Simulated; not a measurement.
All-electron atom: Sn II in [Kr] 4d10 5s2 5p1.

Method: non-relativistic Kohn-Sham, BP86, spin-polarised, spherical densities, point nucleus; open shells are filled with parallel spins first (spin-orbit coupling, left out, can overturn this in heavy ions); relativity is left out, which matters for an element this heavy; computed with a radial shooting solver on a logarithmic mesh with Libxc functionals.

Energy parts (eV):
| part | energy |
|---|---|
| total | -163966.861 |
| kinetic | 163901.454 |
| electron-nucleus | -389445.429 |
| Hartree | 65972.324 |
| exchange-correlation | -4395.210 |

Orbitals (lengths in bohr, moments of r in powers of bohr; <r^-3> diverges for s and p1/2; r(max) is where P^2 peaks):
orbital,occ.,eigenvalue (eV),<r^2>,<1/r>,<r^-3>,r(max)
1s up,1,-27984.20,0.001238,49.48,-,0.02014
1s down,1,-27984.18,0.001238,49.48,-,0.02014
2s up,1,-4135.541,0.02029,11.31,-,0.1116
2s down,1,-4135.536,0.02029,11.31,-,0.1116
2p up,3,-3869.230,0.01528,11.31,4058,0.08733
2p down,3,-3869.216,0.01528,11.31,4058,0.08733
3s up,1,-801.8791,0.1419,4.076,-,0.3201
3s down,1,-801.8630,0.1419,4.076,-,0.3201
3p up,3,-692.0737,0.1368,3.998,738.0,0.3066
3p down,3,-692.0552,0.1368,3.998,738.0,0.3066
3d up,5,-488.4116,0.1174,3.857,117.7,0.2516
3d down,5,-488.3952,0.1174,3.857,117.7,0.2516
4s up,1,-132.0635,0.8150,1.620,-,0.7721
4s down,1,-132.0259,0.8148,1.620,-,0.7722
4p up,3,-95.5630,0.9233,1.510,132.5,0.7996
4p down,3,-95.5204,0.9224,1.510,132.6,0.7997
4d up,5,-35.3018,1.408,1.225,14.51,0.8821
4d down,5,-35.2017,1.396,1.228,14.58,0.8818
5s up,1,-17.4664,6.489,0.5333,-,2.071
5s down,1,-16.7229,6.445,0.5374,-,2.054
5p up,1,-10.8001,9.542,0.4359,10.17,2.458
5p down,0,-10.0047,9.731,0.4351,10.24,2.443

The highest occupied level is 5p up at -10.800 eV. The density falls to 0.001 e/bohr^3 at r = 4.26 bohr. Summed over all electrons, <r^2> = 46.07 bohr^2, which gives a Langevin (diamagnetic) susceptibility term of -36.5 x 10^-6 cm^3/mol. For comparison, the ionisation energy in NIST's Atomic Spectra Database is 14.633 eV (measured). In exact Kohn-Sham theory the highest level is minus the ionisation energy, but local and semilocal functionals leave it too shallow, through self-interaction and a potential that decays too fast; potentials with the right tail come closer. The spin density at the nucleus is -0.4379 e/bohr^3 (1s -0.0337, 2s 0.0105, 3s 0.0046, 4s 0.0116, 5s -0.4309). Virial ratio -V/T = 2.00040. Spin moment in Bohr magnetons: 1. The electron density at the nucleus is 8.801e+04 e/bohr^3.

The run behind this needed 0.18 s on one thread (processor not recorded).
